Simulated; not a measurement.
The numbers below are computed, except where a source is named.
Hg, 80 electrons, occupied as [Kr] 4d10 4f14 5s2 5p4 5d10 6s2 6p2 (not the ground configuration).

Level of theory: Dirac Kohn-Sham, exchange-only B88, spin-unpolarised, spherical densities, finite nucleus; open shells fill j = l - 1/2 first; Fermi nuclear charge, rms radius 5.4648 fm (a radial shooting solver on a logarithmic mesh with Libxc functionals).

Energy parts (hartree):
part                   energy
total             -19649.3246
kinetic            22658.2970
electron-nucleus  -49529.5142
Hartree             7591.4009
exchange            -369.5084

Orbitals (lengths in bohr, moments of r in powers of bohr; <r^-3> diverges for s and p1/2; r(max) is where P^2 peaks):
orbital,occ.,eigenvalue (hartree),<r^-3>,<r>,<r^4>,r(max),small-component weight
1s1/2,2,-3050.913,-,0.01659,3.998e-07,0.01022,9.25e-02
2s1/2,2,-540.7520,-,0.06926,0.00005790,0.05937,2.13e-02
2p1/2,2,-519.0460,-,0.05692,0.00003429,0.04361,2.14e-02
2p3/2,4,-447.4487,21440,0.06559,0.00005383,0.05110,1.89e-02
3s1/2,2,-128.6929,-,0.1801,0.002101,0.1670,7.11e-03
3p1/2,2,-118.8709,-,0.1704,0.001826,0.1558,7.06e-03
3p3/2,4,-103.0129,5011,0.1863,0.002546,0.1709,6.36e-03
3d3/2,4,-86.67666,876.7,0.1621,0.001682,0.1330,6.24e-03
3d5/2,6,-83.27812,723.3,0.1669,0.001858,0.1372,6.05e-03
4s1/2,2,-28.68138,-,0.3991,0.04681,0.3762,2.42e-03
4p1/2,2,-24.46259,-,0.4011,0.04974,0.3741,2.33e-03
4p3/2,4,-20.63149,1215,0.4353,0.06858,0.4052,2.06e-03
4d3/2,4,-13.71800,191.3,0.4423,0.08096,0.3975,1.86e-03
4d5/2,6,-13.00343,154.3,0.4534,0.08917,0.4071,1.79e-03
5s1/2,2,-4.76957,-,0.8944,1.158,0.8254,6.37e-04
4f5/2,6,-4.10257,32.81,0.4778,0.1511,0.3640,1.42e-03
4f7/2,8,-3.94790,31.14,0.4844,0.1598,0.3686,1.39e-03
5p1/2,2,-3.35735,-,0.9585,1.594,0.8679,5.55e-04
5p3/2,2,-2.65786,218.8,1.049,2.306,0.9444,4.72e-04
5d3/2,4,-0.71302,22.16,1.345,7.762,1.109,2.92e-04
5d5/2,6,-0.63252,17.36,1.394,9.106,1.142,2.74e-04
6s1/2,2,-0.36930,-,2.423,71.77,2.052,9.15e-05
6p1/2,2,-0.12045,-,3.249,287.6,2.524,4.90e-05
6p3/2,0,-0.07638,12.31,3.856,610.7,2.914,3.38e-05

The highest occupied level is 6p1/2 at -3.278 eV. Summed over all electrons, <r^2> = 75.15 bohr^2, which gives a Langevin (diamagnetic) susceptibility term of -59.5 x 10^-6 cm^3/mol.

Run time: the calculation behind this needed 0.23 s (wall time) on one thread (processor not recorded).
